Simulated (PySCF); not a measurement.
B(H)(F)2(HOMe) (CH5BF2O), SMILES CO.FBF (of its parts, which are bonded in the computed structure), neutral, multiplicity 1. Atoms are numbered in the order given.

```xyz
10

B      0.6537    -0.5143     0.4805
H      1.8062    -0.8383     0.2774
F      0.4400     0.4648     1.4060
F     -0.3047    -1.4724     0.4529
C     -0.9866     0.9343    -1.1183
O      0.3195     0.3367    -1.0172
H     -1.1210     1.7088    -0.3494
H     -1.7001     0.1207    -0.9466
H     -1.1223     1.3481    -2.1273
H      1.0142     1.0013    -1.1396
```
Charge 0, spin multiplicity 1.

Coordinates come from a B3LYP-D3(BJ)/def2-SVP optimisation.

Level of theory: r2SCAN/def2-TZVP (PySCF).

```json
{
  "total_energy": "-340.97062 hartree",
  "highest_occupied_level": "-7.76 eV",
  "lowest_empty_level": "-0.04 eV",
  "orbital_gap": "7.71 eV",
  "dipole_moment": "4.63 D",
  "quadrupole, principal values (traceless, Buckingham form, about the centre of nuclear charge)": "-6.30, 2.09, 4.20 D·Å",
  "mean_static_polarisability": "35.1 bohr³ (5.20 Å³)",
  "polarisability_principal_values": "31.8, 33.9, 39.5 bohr³"
}
```
